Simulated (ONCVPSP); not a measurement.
# PBE ONCV dataset for U, scalar-relativistic all-electron reference.

```
Element                 : U
Generator               : ONCVPSP 4.0.1
Type                    : optimised norm-conserving Vanderbilt (ONCV)
Functional              : PBE
Relativity              : scalar-relativistic
Frozen core             : [Xe] 4f14 5d10
Valence charge          : 14
Reference configuration : 5f3 6s2 6p6 6d1 7s1.75 7p0.25
Partial waves           : 6s+7s: rc 2.10 bohr, ncon 4, nbas 7, qcut 4.7 1/bohr, 2 projectors; 6p+7p: rc 2.45 bohr, ncon 3, nbas 7, qcut 4.8 1/bohr, 2 projectors; 6d: rc 3.80 bohr, ncon 4, nbas 9, qcut 4.7 1/bohr, 1 projector; 5f: rc 1.85 bohr, ncon 4, nbas 9, qcut 9.7 1/bohr, 2 projectors, debl 3 Ha
Local potential         : polynomial inside 1.40 bohr (lpopt 3, dvloc0 1 Ha)
Core correction         : none
```

Poles of the logarithmic derivatives, all-electron (AE) and pseudo (PS). s: poles at -1.3 (AE) and -1.3, 1.4 (PS) Ha. p: poles at -0.5, 4.2 (AE) and -0.5, 2.9, 4.9 (PS) Ha. d: poles at 0.1, 1.7, 4.3 (AE) and 0.1, 1.3, 2.5 (PS) Ha. f: poles at 0.4 (AE) and 0.4 (PS) Ha. Test radii: s 2.13, p 2.49, d 3.85, f 1.88 bohr.

* Cutoffs needed: 35 Ha and 39 Ha (the cutoffs (Ha) at which the residual kinetic energy of the hardest occupied pseudo-wave falls to 1 and 0.1 mHa per electron)
* Ghost test: no bound ghost flagged; GHOST(+) flagged for s at 37.4 eV, p at 81.1 eV
* Largest excitation error: +100 meV (all-electron minus pseudo) for 5f2 6s2 6p6 6d2 7s1 7p0, out of 4 test configurations

The ONCVPSP run behind this needed 7.1 s of wall time on one thread (processor not recorded).
